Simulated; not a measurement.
Someone proposes this structure and relaxes it. GeH3(tBu), multiplicity 1.

```xyz
17

Ge     0.7362     1.7116     0.1971
C     -0.0648    -0.1296    -0.0252
C     -0.2585    -0.7736     1.3542
C      0.8908    -1.0057    -0.8571
C     -1.4098    -0.0063    -0.6730
H      1.9479     1.6735     1.0639
H      1.1204     2.2711    -1.1007
H     -0.2043     2.6520     0.8638
H     -0.6745    -1.7832     1.2531
H      0.6898    -0.8252     1.8612
H     -0.8657    -0.1760     1.9538
H      1.8231    -1.1112    -0.3884
H      1.0194    -0.5256    -1.8725
H      0.4708    -1.9992    -0.9949
H     -1.2916     0.3891    -1.7062
H     -2.0763     0.6012    -0.1120
H     -1.8529    -0.9630    -0.8171
```
Charge 0, spin multiplicity 1.

Calculation: PBE0/def2-TZVP, unrestricted.

After 9 energy evaluations the energy has fallen by 8.04 kcal/mol and the intended bonds are there, in a shape that is tetrahedral. The end point (C3v): minimum.

Final geometry:
```xyz
17

Ge     0.7332     1.6810     0.2000
C     -0.0544    -0.1249    -0.0149
C     -0.2577    -0.7440     1.3644
C      0.8982    -0.9864    -0.8378
C     -1.3947     0.0013    -0.7323
H      2.0921     1.5902     0.9231
H      0.9523     2.3374    -1.1780
H     -0.2061     2.5797     1.0292
H     -0.6939    -1.7459     1.2672
H      0.6860    -0.8486     1.9071
H     -0.9368    -0.1493     1.9818
H      1.8711    -1.0973    -0.3508
H      1.0665    -0.5695    -1.8347
H      0.4793    -1.9920    -0.9684
H     -1.2845     0.4431    -1.7266
H     -2.1027     0.6147    -0.1681
H     -1.8478    -0.9895    -0.8612
```

No other multiplicity that converged ends lower. At the end point <S²> = 0.00. Bonds are judged by distance (1.2 times the sum of covalent radii, 1.32 for bridging hydrogen, 1.5 where pieces are held stiffly; atoms across a flat four-ring of two O, N, S or halogen bridges, and doubly bridged s-block atoms, are not joined).
